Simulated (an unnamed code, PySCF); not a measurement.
Isomers of CH8Si3. All species are isolated molecules in the gas phase. One relaxed conformer stands for each flexible species; it need not be the lowest. Strings in code marks are SMILES.

Quantity: electronic energy of isomers of CH8Si3 relative to `C1[SiH2][SiH2][SiH2]1`, in eV. The restricted reference of `[SiH2]=C[SiH2][SiH3]`, `C=[SiH][SiH2][SiH3]` and `C[Si](=[SiH2])[SiH3]` is unstable towards unrestricted orbitals.

Level 1: frozen-core CCSD(T)/cc-pVTZ // PBE0-D3(BJ)/def2-TZVP (unnamed code)
Level 2: PBE-D3(BJ)/def2-TZVP // PBE0-D3(BJ)/def2-TZVP (PySCF)
Level 3: PBE0-D3(BJ)/def2-TZVP (PySCF)
Level 4: ωB97X-D3(BJ)/def2-TZVP // PBE0-D3(BJ)/def2-TZVP (PySCF)

```csv
species,level 2,level 3,level 4
`C[Si](=[SiH2])[SiH3]`,0.99,1.13,1.24
`C=[SiH][SiH2][SiH3]` (C–Si–Si–Si torsion 111°),1.29,1.44,1.50
`[SiH2]=C[SiH2][SiH3]` (Si–C–Si–Si torsion 0°),1.36,1.47,1.50
```

Question: What does level 1 give for each, and how far do the other levels lie from it on average?

Answer: 
- `C[Si](=[SiH2])[SiH3]`: 1.03
- `C=[SiH][SiH2][SiH3]` (C–Si–Si–Si torsion 111°): 1.26
- `[SiH2]=C[SiH2][SiH3]` (Si–C–Si–Si torsion 0°): 1.26
Mean absolute difference from level 1, which has limits of its own, over these rows (drawn at random from the members that have all these levels): level 2 0.056 eV, level 3 0.162 eV, level 4 0.233 eV.
